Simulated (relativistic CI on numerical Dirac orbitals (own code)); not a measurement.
Computed by Dirac-Coulomb-Breit CI, KLI orbitals optimised for each configuration, model QED (radiative potential, 1s self-energy scaled to tabulated hydrogen-like ionisation energies), unscaled Slater integrals (own radial code, finite nucleus).

Configuration list (outside the closed core [Ar]): 3d¹⁰4s, 3d¹⁰4p, 3d¹⁰4d, 3d¹⁰4f, 3d¹⁰5s, 3d¹⁰5p, 3d¹⁰5d, 3d¹⁰5f, 3d¹⁰5g, 3d⁹4p², 3d⁹4s², 3d⁸4s4p², 3d¹⁰6s, 3d⁹4p4d, 3d¹⁰6p, 3d¹⁰6d, 3d¹⁰6f, 3d⁹4p4f, 3d⁹4s4p, 3d⁸4s4d², 3d⁹4d², 3d¹⁰7s, 3d⁸4s4f², 3d⁹4d4f, 3d⁹4s4d, 3d⁹4f², 3d¹⁰8s, 3d⁹4s4f, 3d⁸4s²4p, 3d⁹4s5s, 3d⁸4s²4d, 3d⁹4s5p, 3d⁸4s²4f, 3d⁸4s4p4d, 3d⁹4s5d, 3d⁹4s5f. Levels of other configurations are missing.

At this charge energies of transitions that change n are usually good to better than 1 %, and those within a shell (Δn = 0) to a few per cent.

Outline of the computed level scheme of Cm LXVIII. Lowest level of each configuration: 3d¹⁰4s ²S1/2 at 0.00 eV; 3d¹⁰4p ²P°1/2 at 160.69 eV; 3d¹⁰4d ²D3/2 at 794.53 eV; 3d¹⁰4f ²F°5/2 at 1112.41 eV; 3d¹⁰5s ²S1/2 at 2069.75 eV; 3d¹⁰5p ²P°1/2 at 2147.60 eV; 3d¹⁰5d ²D3/2 at 2451.30 eV; 3d¹⁰5f ²F°5/2 at 2597.49 eV; 3d¹⁰5g ²G7/2 at 2669.45 eV.

Some strong electric-dipole decays among the lowest 16 levels: 3d¹⁰5g ²G9/2 → 3d¹⁰4f ²F°7/2 (9.8e+13 s⁻¹); 3d¹⁰5g ²G7/2 → 3d¹⁰4f ²F°5/2 (9.6e+13 s⁻¹); 3d¹⁰5f ²F°7/2 → 3d¹⁰4d ²D5/2 (5.7e+13 s⁻¹); 3d¹⁰5f ²F°5/2 → 3d¹⁰4d ²D3/2 (5.2e+13 s⁻¹); 3d¹⁰5s ²S1/2 → 3d¹⁰4p ²P°3/2 (3.6e+13 s⁻¹); 3d¹⁰5d ²D5/2 → 3d¹⁰4p ²P°3/2 (2.9e+13 s⁻¹); 3d¹⁰5p ²P°1/2 → 3d¹⁰4s ²S1/2 (2.4e+13 s⁻¹); 3d¹⁰5p ²P°1/2 → 3d¹⁰4d ²D3/2 (1.9e+13 s⁻¹).

LS names give the leading component of a level, which can be under half, so a name can repeat, a term be missing and a line seem to break the LS rules.

Time and hardware: the run behind this took 5.2 s of wall time on one thread (processor not recorded).
